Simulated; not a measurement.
Pulling on the Sb1–Sb2 bond in Sb2 (multiplicity 1 held). Energies count from the point at 2.488 Å.


Restricted levels (R-, RO-) in cc, def2 and unpolarised 6-31G sets keep to the state of the molecule at rest. Active spaces are followed from rest. Curves can end on different states.

Correlated levels freeze the cores. Filled d and f shells under p-block atoms count as core.

Codes used: unnamed code (Gaussian basis) for Hartree–Fock, density functionals and correlated methods.  In def2 rows elements past Kr take small-core potentials, without spin–orbit coupling.

R-PBE/def2-TZVPP gives 588.4 kJ/mol for the energy at R = 9.952 Å.

### Question
How do the other levels lie against it? Give each less PBE: R-r2SCAN/def2-TZVPP, R-wB97X-V/def2-TZVPP, R-CCSD(T)/def2-TZVPP, SC-NEVPT2 on CASSCF(10,8)/def2-TZVPP, FIC-MRCISD+Q on CASSCF(10,8)/def2-TZVPP.

### Answer
R-r2SCAN/def2-TZVPP 63.1; R-wB97X-V/def2-TZVPP 587.9; R-CCSD(T)/def2-TZVPP -1141.8; SC-NEVPT2 on CASSCF(10,8)/def2-TZVPP -350.5; FIC-MRCISD+Q on CASSCF(10,8)/def2-TZVPP -340.9 kJ/mol. 2 of 5 lie above PBE; the widest gap is to R-CCSD(T)/def2-TZVPP. That curve has turned over and fallen below its own energy at 2.488 Å, which is a failure of restricted coupled cluster on the broken bond and not the bond's true energy.

Doubts at one or more of the structures used: a restricted determinant that unrestricted orbitals would lower (R-PBE/def2-TZVPP, R-r2SCAN/def2-TZVPP, R-wB97X-V/def2-TZVPP, R-CCSD(T)/def2-TZVPP); other coupled-cluster roots lie near (R-CCSD(T)/def2-TZVPP); T1 above 0.05 (R-CCSD(T)/def2-TZVPP).

The program is a code for electronic structure.
